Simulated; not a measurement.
A set of 12 reactions (atomization), with CCSD(T)/CBS values in kJ/mol:

```json
{"reaction": "`FC[NH][ZnH]` → C• + F• + 4 H• + N• + Zn (atom)", "ΔE": "2493.3"}
{"reaction": "`N[SiH](F)[Si](N)(O)O` → F• + 7 H• + 2 N• + 2 O• + 2 Si•", "ΔE": "5347.0"}
{"reaction": "`FC1C=N[SiH2]1` → 2 C• + F• + 4 H• + N• + Si•", "ΔE": "3411.1"}
{"reaction": "`C=C=C[O][InH][CH3]` → 4 C• + 7 H• + In• + O•", "ΔE": "4942.8"}
{"reaction": "`C[SiH](C)CO` → 3 C• + 10 H• + O• + Si•", "ΔE": "5559.3"}
{"reaction": "`CS[Si](F)(Cl)Cl` → C• + 2 Cl• + F• + 3 H• + S• + Si•", "ΔE": "3322.0"}
{"reaction": "`O=C[SiH]1NCN1` → 2 C• + 6 H• + 2 N• + O• + Si•", "ΔE": "4610.7"}
{"reaction": "`C[SiH2]B(N)F` → B• + C• + F• + 7 H• + N• + Si•", "ΔE": "4470.4"}
{"reaction": "`OP[SiH2][GaH2]` → Ga• + 6 H• + O• + P• + Si•", "ΔE": "2798.3"}
{"reaction": "`[GeH3][GeH3]` → 2 Ge• + 6 H•", "ΔE": "2054.9"}
{"reaction": "`[CH3][GeH]` → C• + Ge• + 4 H•", "ΔE": "1869.1"}
{"reaction": "`FB1N[SiH2]1` → B• + F• + 3 H• + N• + Si•", "ΔE": "2566.8"}
```

Calculated with an electronic-structure code (gas phase, PBE0-D4/def2-TZVP geometries, no zero-point term in ΔE). CCSD(T)/CBS is the MP2 limit (def2-TZVPP, def2-QZVPP) plus CCSD(T) − MP2 in def2-TZVPP, frozen cores. This one scheme is used for every species, atoms too. DFT in def2-TZVPP. B3LYP here is the variant with VWN-RPA as its local correlation; programs differ in this. Open shells (•) are unrestricted, without spin–orbit coupling. Spin–orbit coupling would lower the free atoms: a little for B, C, Cl, F, O, S, Si; clearly for Ga, Ge; strongly for In. Elements past krypton have def2 core potentials. For Ga, Ge, In outer-core shells are correlated without core-valence functions, so the limit isn't a true one: a few kJ/mol of doubt a bond, and 10 to 20 or more in all where bonds break to atoms. Scalar relativity is left out up to krypton. One conformer a species, not always the lowest. Close contacts that the SMILES don't draw, and that count in the energies: Ga···O 2.19 Å in `OP[SiH2][GaH2]`.

(1) Give the mean, mean absolute and largest difference (level minus CCSD(T)/CBS, kJ/mol) for: PBE-D4, r2SCAN-D4, ωB97X-V, PBE, r2SCAN, PBE0, B3LYP, HF/def2-TZVPP, MP2/def2-TZVPP, SCS-MP2/def2-TZVPP, CCSD/def2-TZVPP, SCS-MP2/def2-QZVPP, HF/CBS(def2), MP2/CBS(def2). (Best estimate.)

The largest T1 diagnostic in the set is 0.017, for Zn (atom) (customary mark 0.02).

CCSD(T)/CBS is a level of theory with its own doubt, and the functionals carry their triple-zeta basis error, so these figures describe this set and don't rank the functionals.

Answers

(1) The calculation gave: 
```json
{"level": "PBE-D4", "mean": "60.5", "mean absolute": "71.7", "largest": "152.4"}
{"level": "r2SCAN-D4", "mean": "2.4", "mean absolute": "15.0", "largest": "-42.5"}
{"level": "ωB97X-V", "mean": "16.2", "mean absolute": "16.9", "largest": "36.6"}
{"level": "PBE", "mean": "38.7", "mean absolute": "56.9", "largest": "125.6"}
{"level": "r2SCAN", "mean": "-2.9", "mean absolute": "14.8", "largest": "-51.4"}
{"level": "PBE0", "mean": "-27.7", "mean absolute": "29.6", "largest": "-110.6"}
{"level": "B3LYP", "mean": "-43.3", "mean absolute": "43.3", "largest": "-96.8"}
{"level": "HF/def2-TZVPP", "mean": "-1043.6", "mean absolute": "1043.6", "largest": "-1665.8"}
{"level": "MP2/def2-TZVPP", "mean": "-47.6", "mean absolute": "47.6", "largest": "-87.7"}
{"level": "SCS-MP2/def2-TZVPP", "mean": "-59.1", "mean absolute": "59.1", "largest": "-90.1"}
{"level": "CCSD/def2-TZVPP", "mean": "-158.9", "mean absolute": "158.9", "largest": "-274.5"}
{"level": "SCS-MP2/def2-QZVPP", "mean": "9.9", "mean absolute": "20.0", "largest": "44.5"}
{"level": "HF/CBS(def2)", "mean": "-1036.0", "mean absolute": "1036.0", "largest": "-1646.6"}
{"level": "MP2/CBS(def2)", "mean": "54.6", "mean absolute": "67.2", "largest": "124.6"}
```

Wall times of runs on species here (6 to 15 atoms): PBE-D4/def2-TZVPP single point (12 runs), 1.1 to 5 s each on 2 to 4 threads, plus one NVIDIA H100 GPU for 2 of the runs; r2SCAN-D4/def2-TZVPP single point (12 runs), 1.9 to 7.5 s each on 2 to 4 threads, plus one NVIDIA H100 GPU for 2 of the runs; wB97X-V/def2-TZVPP single point (12 runs), 3 to 12 s each on 2 to 4 threads, plus one NVIDIA H100 GPU for 2 of the runs; MP2/def2-QZVPP single point (9 runs), 3.5 to 45 s each on 2 to 4 threads, plus one NVIDIA H100 GPU for 3 of the runs; PBE0-D4/def2-TZVP relaxation (12 runs), 11 s to 4.2 min each on 2 to 4 threads, plus one NVIDIA H100 GPU for 3 of the runs; PBE0-D4/def2-TZVP vibrational analysis (8 runs), 30 s to 2.9 min each on 2 to 4 threads, plus one NVIDIA H100 GPU for 2 of the runs. They ran on various AMD EPYC, Arm Neoverse and Intel Xeon processors (where recorded). Some hosts and some GPUs were shared, and the program was a development build.
